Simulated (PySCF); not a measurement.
Bk⁹²⁺: fine-structure interval

Bk⁹²⁺ [He] 2s2 2p1 [2p1/2^1, M_J = 1/2] → Bk⁹²⁺ [He] 2s2 2p1 [2p3/2^1, M_J = 3/2], as a difference of total energies. Calculation: PySCF 2.14, in an uncontracted even-tempered set (16 s from 98 bohr⁻², ratio 2.4; 14 p from 130 bohr⁻², ratio 2.4; 5 d from 400 bohr⁻², ratio 2.6; 4 f from 600 bohr⁻², ratio 2.6); the two-component X2C-1e Hamiltonian. Correlated levels: nothing frozen; the 26 highest virtual spinors dropped. "Screened" scales the spin-orbit matrix elements by Boettger's factors to mimic the two-electron term; Breit and QED terms are absent.

| method | fine-structure interval (cm⁻¹) |
| --- | --- |
| GHF (screened spin-orbit) | 43118000 |
| GMP2 (screened spin-orbit) | 43090000 |
| GHF (bare spin-orbit) | 44268000 |
